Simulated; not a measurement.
At59+, configuration [Ar] 3d8.

Calculated with a radial shooting solver on a logarithmic mesh with Libxc functionals: Dirac Kohn-Sham, PBE, spin-unpolarised, spherical densities, point nucleus; open shells are shared between the two j in proportion to 2j + 1.

Energy parts (eV):
part                       energy
total                  -539087.56
kinetic                 648760.34
electron-nucleus      -1261068.78
Hartree                  80631.19
exchange-correlation     -7410.32

Orbitals (lengths in bohr, moments of r in powers of bohr; <r^-3> diverges for s and p1/2):
| orbital | occ. | eigenvalue (eV) | <r^4> | <r^-3> | <1/r> | small-component weight |
|---|---|---|---|---|---|---|
| 1s1/2 | 2 | -99574.92 | 2.946e-07 | - | 107.5 | 1.06e-01 |
| 2s1/2 | 2 | -21065.89 | 0.00004087 | - | 26.82 | 2.48e-02 |
| 2p1/2 | 2 | -20422.54 | 0.00002385 | - | 26.72 | 2.49e-02 |
| 2p3/2 | 4 | -17801.58 | 0.00003996 | 26800 | 20.88 | 2.17e-02 |
| 3s1/2 | 2 | -7676.355 | 0.001303 | - | 10.14 | 8.92e-03 |
| 3p1/2 | 2 | -7401.678 | 0.001103 | - | 10.03 | 8.84e-03 |
| 3p3/2 | 4 | -6767.537 | 0.001563 | 6952 | 8.496 | 7.97e-03 |
| 3d3/2 | 3.2 | -6348.935 | 0.0009621 | 1236 | 8.371 | 7.79e-03 |
| 3d5/2 | 4.8 | -6211.610 | 0.001065 | 994.5 | 8.037 | 7.57e-03 |

The highest occupied level is 3d5/2 at -6211.6 eV. Summed over all electrons, <r^2> = 0.4720 bohr^2, which gives a Langevin (diamagnetic) susceptibility term of -0.374 x 10^-6 cm^3/mol. For comparison, the ionisation energy in NIST's Atomic Spectra Database is 6279 eV (theoretical). In exact Kohn-Sham theory the highest level is minus the ionisation energy, but local and semilocal functionals leave it too shallow, through self-interaction and a potential that decays too fast; potentials with the right tail come closer.

Beside tabulated values, note that spin-unpolarised runs miss the spin-polarisation part of the exchange energy of open shells.

The calculation behind this needed 0.07 s (wall time) on one thread of Intel Xeon Platinum 8375C. The host was shared with other jobs, which can slow a run.
